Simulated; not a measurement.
Values are calculated unless marked as measured or tabulated.
Ionisation ladder of antimony, from Sb XXIII to Sb XLIV. Each ion is in the ground configuration listed by NIST, and IE = E(next ion) - E(this ion). Level of theory: scalar-relativistic Kohn-Sham, LDA (Slater exchange, VWN5 correlation), spin-polarised, spherical densities, finite nucleus; open shells are filled with parallel spins first (spin-orbit coupling, left out, can overturn this in heavy ions); Fermi nuclear charge, rms radius 4.6802 fm (a radial shooting solver on a logarithmic mesh with Libxc functionals).

\begin{tabular}{lrrrrrr}
species & configuration & E (hartree) & IE, Delta-SCF (eV) & IE, NIST (eV) & kind & error (eV) \\ \hline
Sb XXIII & [Ar] 3d10 4s1 & -6260.46476 & 697.16 & 693.3 & semi-emp. & +3.9 \\
Sb XXIV & [Ar] 3d10 & -6234.84449 & 1218.4 & 1214 & theory & +4.4 \\
Sb XXV & [Ar] 3d9 & -6190.06755 & 1291.4 & 1285 & theory & +6.4 \\
Sb XXVI & [Ar] 3d8 & -6142.61089 & 1365.6 & 1360 & theory & +5.6 \\
Sb XXVII & [Ar] 3d7 & -6092.42741 & 1440.9 & 1441 & theory & -0.1 \\
Sb XXVIII & [Ar] 3d6 & -6039.47349 & 1517.4 & 1518 & theory & -0.6 \\
Sb XXIX & [Ar] 3d5 & -5983.71027 & 1616.8 & 1606 & theory & +10.8 \\
Sb XXX & [Ar] 3d4 & -5924.29567 & 1697.9 & 1698 & theory & -0.1 \\
Sb XXXI & [Ar] 3d3 & -5861.90030 & 1780.2 & 1781 & theory & -0.8 \\
Sb XXXII & [Ar] 3d2 & -5796.47959 & 1863.6 & 1869 & theory & -5.4 \\
Sb XXXIII & [Ar] 3d1 & -5727.99255 & 1948.0 & 1954 & theory & -6.0 \\
Sb XXXIV & [Ar] & -5656.40325 & 2211.2 & 2190 & theory & +21.2 \\
Sb XXXV & [Ne] 3s2 3p5 & -5575.14274 & 2286.6 & 2266 & theory & +20.6 \\
Sb XXXVI & [Ne] 3s2 3p4 & -5491.11047 & 2361.3 & 2349 & theory & +12.3 \\
Sb XXXVII & [Ne] 3s2 3p3 & -5404.33307 & 2458.4 & 2428 & theory & +30.4 \\
Sb XXXVIII & [Ne] 3s2 3p2 & -5313.98859 & 2536.5 & 2567 & theory & -30.5 \\
Sb XXXIX & [Ne] 3s2 3p1 & -5220.77403 & 2613.8 & 2654 & theory & -40.2 \\
Sb XL & [Ne] 3s2 & -5124.71978 & 2822.3 & 2815 & theory & +7.3 \\
Sb XLI & [Ne] 3s1 & -5021.00036 & 2905.0 & 2900.0 & semi-emp. & +5.0 \\
Sb XLII & [Ne] & -4914.24253 & 6800.2 & 6714 & theory & +86.2 \\
Sb XLIII & [He] 2s2 2p5 & -4664.34143 & 7012.4 & 6929 & theory & +83.4 \\
Sb XLIV & [He] 2s2 2p4 & -4406.64206 & 7221.3 & 7167 & theory & +54.3 \\
\end{tabular}

Reference values: NIST Atomic Spectra Database (exp. = measured, semi-emp. = semi-empirical, theory = theoretical value adopted there). The ionisation energy per charge of the ion left behind rises most, in proportion, at Sb XLII ([Ne]), from 70.854 to 161.91 eV. Open shells are spherical and high-spin; term and fine-structure splittings are not resolved. Spin-orbit splitting is averaged out at the scalar-relativistic level.

Run times: 23 timed runs behind this took 0.06 to 0.12 s of wall time each (median 0.1 s), on one thread (processor not recorded).
